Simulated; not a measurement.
Total energies of Ge(CF3)2Cl2 (GeC₂Cl₂F₆) from the program at PBE-D4/def2-TZVP, gas phase (1 Eh = 27.2114 eV = 2625.5 kJ/mol). The reference geometry is relaxed at r2SCAN-D4/def2-SVP.

```csv
state,geometry,energy (Eh)
charge 0 singlet,reference,-3671.78190
charge 1 doublet,reference,-3671.39372
charge -1 doublet,reference,-3671.76912
free Ge atom (triplet),–,-2076.60177
free C atom (triplet),–,-37.79597
free F atom (doublet),–,-99.66912
free Cl atom (doublet),–,-459.95840
```

Q: Work out the vertical ionisation energy to the doublet.

A: E(charge 1 doublet) − E(charge 0 singlet) = -3671.39372 − (-3671.78190) = 0.38818 Eh = 10.56 eV. For comparison, −ε of the highest occupied level is 7.94 eV at this level, 2.62 eV less.

Q: Work out the vertical electron affinity, to the doublet.

A: E(charge 0 singlet) − E(charge -1 doublet) = -3671.78190 − (-3671.76912) = -0.01278 Eh = -0.35 eV; negative, so the extra electron isn't bound. The basis lacks diffuse functions, which makes affinities too small.

Q: Give the fundamental gap IE − EA, the Mulliken electronegativity (IE + EA)/2 and the hardness (IE − EA)/2.

A: From the values in Eh: IE − EA = 0.38818 − (-0.01278) = 0.40096 Eh = 10.91 eV; (IE + EA)/2 = 5.11 eV; (IE − EA)/2 = 5.46 eV. The HOMO–LUMO gap of the same run is 5.57 eV, 5.34 eV smaller than the fundamental gap.

Q: What is the binding energy per atom against free atoms?

A: Atoms: 1 × (-2076.60177) + 2 × (-37.79597) + 6 × (-99.66912) + 2 × (-459.95840) = -3670.12523 Eh. Binding: -3670.12523 − (-3671.78190) = 1.65667 Eh = 45.08 eV, or 4.10 eV for each of 11 atoms (no zero-point energy, no counterpoise term).

At PBE-D4/def2-TZVP the highest occupied level of the charge -1 doublet lies above zero (up to 3.08 eV). By energy differences it is unbound by 0.35 eV (vertical, against the charge 0 singlet, at PBE-D4/def2-TZVP) and held by the finite basis.

Run times: 3 timed runs behind this (PBE-D4/def2-TZVP single point; inputs of 11 atoms) took 8 to 15 s of wall time each, on 4 threads of Arm Neoverse V2. Launch command: `dft run in.yaml --threads 4 --pin off --events-out ev --progress --plain --max-ram 6963MiB`. The hosts were shared with other jobs. The program was a development build.
